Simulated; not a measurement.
Valence configurations of the uranium ion U2+ (all share [Rn]). Calculated with a radial shooting solver on a logarithmic mesh with Libxc functionals: scalar-relativistic Kohn-Sham, BLYP, spin-unpolarised, spherical densities, point nucleus. Energies are relative to 5f4; eigenvalues in eV.

| valence | E (eV) | e(5f) | e(6d) | e(7p) | e(7s) |
|---|---|---|---|---|---|
| 5f3.5 7s0.5 | -0.190 | -15.323 | - | - | -15.035 |
| 5f4 | 0.000 | -13.229 | - | - | - |
| 5f3.5 6d0.5 | 0.332 | -14.639 | -13.578 | - | - |
| 5f3 7s1 | 0.368 | -17.618 | - | - | -15.743 |
| 5f3 6d1 | 1.121 | -16.158 | -14.142 | - | - |
| 5f3.5 7p0.5 | 2.205 | -15.954 | - | -10.633 | - |
| 5f2 7s2 | 4.076 | -22.688 | - | - | -17.163 |
| 5f2 6d2 | 4.238 | -19.455 | -15.294 | - | - |
| 5f3 7p1 | 5.418 | -18.879 | - | -11.410 | - |
| 5f2 7p2 | 15.314 | -25.170 | - | -12.854 | - |

NIST lists [Rn] 5f4 as the ground configuration; this level of theory puts 5f3.5 7s0.5 lower, by 0.190 eV. The energies are those of spherical spin-averaged densities, not of single terms.

Time and hardware: 10 timed runs behind this took 0.21 to 0.22 s of wall time each (median 0.22 s), on one thread (processor not recorded).
